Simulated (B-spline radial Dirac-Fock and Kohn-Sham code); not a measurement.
# The Re-like isoelectronic sequence (75 electrons), Z = 75 to 88

Calculated with a radial B-spline solver, using Dirac-Fock (average of configuration) total-energy differences with a finite nucleus, the Breit interaction including its frequency dependence, and self-energy and vacuum-polarisation corrections. Binding energies in eV, tabulated ground configurations. Correlation and solid-state effects are left out.

| ion | configuration | 3p1/2 | 4s | 4f7/2 | 5p3/2 | outermost level | NIST ionisation energy |
| --- | --- | --- | --- | --- | --- | --- | --- |
| Re | [Xe] 4f14 5d5 6s2 | 2695.0 | 641.4 | 48.62 | 51.04 | 7.20 (6s) | 7.83352 |
| Os⁺ | [Xe] 4f14 5d6 6s1 | ? | ? | ? | ? | ? | ? |
| Ir²⁺ | [Xe] 4f14 5d7 | 2942.7 | 726.9 | 88.58 | 78.46 | 28.83 (5d) | 28 ± 1.6 |
| Pt³⁺ | [Xe] 4f14 5d7 | 3078.1 | 778.0 | 115.9 | 97.68 | 44.08 (5d) | 43 ± 1.7 |
| Au⁴⁺ | [Xe] 4f14 5d7 | 3218.9 | 832.0 | 145.6 | 118.6 | 61.05 (5d) | 60 ± 1.9 |
| Hg⁵⁺ | [Xe] 4f14 5d7 | 3364.9 | 889.0 | 177.6 | 141.1 | 79.61 (5d) | 76.6 ± 0.5 |
| Tl⁶⁺ | [Xe] 4f14 5d7 | 3516.1 | 948.8 | 211.8 | 165.1 | 99.64 (5d) | 97.9 ± 2 |
| Pb⁷⁺ | [Xe] 4f14 5d7 | 3672.4 | 1011.4 | 248.0 | 190.5 | 121.1 (5d) | 120 ± 2.1 |
| Bi⁸⁺ | [Xe] 4f14 5d7 | 3834.0 | 1076.6 | 286.2 | 217.3 | 143.9 (5d) | 143 ± 2.2 |
| Po⁹⁺ | [Xe] 4f14 5d7 | 4000.8 | 1144.6 | 326.4 | 245.4 | 168.1 (5d) | 166 ± 2.2 |
| At¹⁰⁺ | [Xe] 4f14 5d7 | 4172.9 | 1215.2 | 368.6 | 274.9 | 193.5 (5d) | 192.1 ± 2.4 |
| Rn¹¹⁺ | [Xe] 4f14 5d7 | 4350.4 | 1288.4 | 412.6 | 305.6 | 220.3 (5d) | 218 ± 2.5 |
| Fr¹²⁺ | [Xe] 4f14 5d7 | 4533.2 | 1364.4 | 458.5 | 337.6 | 248.3 (5d) | 245 ± 3 |
| Ra¹³⁺ | [Xe] 4f14 5d7 | 4721.6 | 1443.0 | 506.2 | 370.9 | 277.5 (5d) | 274 ± 3 |

Q: Fill in the row of Os⁺.

A: 3p1/2 2816.5, 4s 682.8, 4f7/2 67.60, 5p3/2 63.98, outermost 15.16 (6s), NIST 17 ± 1 eV.

NIST's values are for the lowest levels; a dash marks a value that is missing or belongs to another shell. Their kind here: measured, semi-empirical, theoretical. Where a p, d or f shell is open in either ion the computed value averages over both j values and all terms, while the table refers to the lowest levels; that difference holds spin-orbit splitting (largest in heavy or highly charged ions), term energies where several electrons share open shells, and correlation, and it can reach 10 % or more.
